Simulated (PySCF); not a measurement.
Isomers of CH3F3Si. The calculation used PySCF 2.14.0, PBE0-D3(BJ)/def2-SVP geometry optimisation, gas phase. One conformer each; no zero-point energy, no entropy. No frequencies were run at this level. Point groups hold within 0.08 Å.

Task: Order them by energy at this level, lowest first, and give relative energies in kcal/mol.
A. SiMeF3 (`[Si](F)(C)(F)F`)
B. `FC(F)(F)[SiH3]` (H3SiCF3)

Result: A (0.0), B (130.6).

```json
{"SMILES": "C[Si](F)(F)F", "E (Eh)": "-628.33085", "E rel (kcal/mol)": "0.0", "dipole (D)": "2.60", "point group": "C3v", "A, B, C (MHz)": "3908, 3612, 3609"}
{"SMILES": "FC(F)(F)[SiH3]", "E (Eh)": "-628.12278", "E rel (kcal/mol)": "130.6", "dipole (D)": "1.94", "point group": "–", "A, B, C (MHz)": "5336, 2939, 2938"}
```

Task: How do the relative energies change in single points at PBE0/pcSseg-1 (no added dispersion term) on the same geometries?

Result: 
```tsv
SMILES	PBE0-D3(BJ)/def2-SVP (kcal/mol)	PBE0/pcSseg-1 (kcal/mol)	shift
C[Si](F)(F)F	0.0	0.0	0.0
FC(F)(F)[SiH3]	130.6	135.4	+4.8
```

Each column counts from its own lowest isomer. The order is unchanged; the largest shift is 4.8 kcal/mol.

Wall time of the runs with 8 atoms in the input: PBE0/pcSseg-1 NMR shielding (2 runs), 7 to 13 s each; PBE0-D3(BJ)/def2-SVP geometry optimisation (2 runs), 26 to 35 s each. They ran on one thread (processor not recorded). This isn't a like-for-like benchmark.
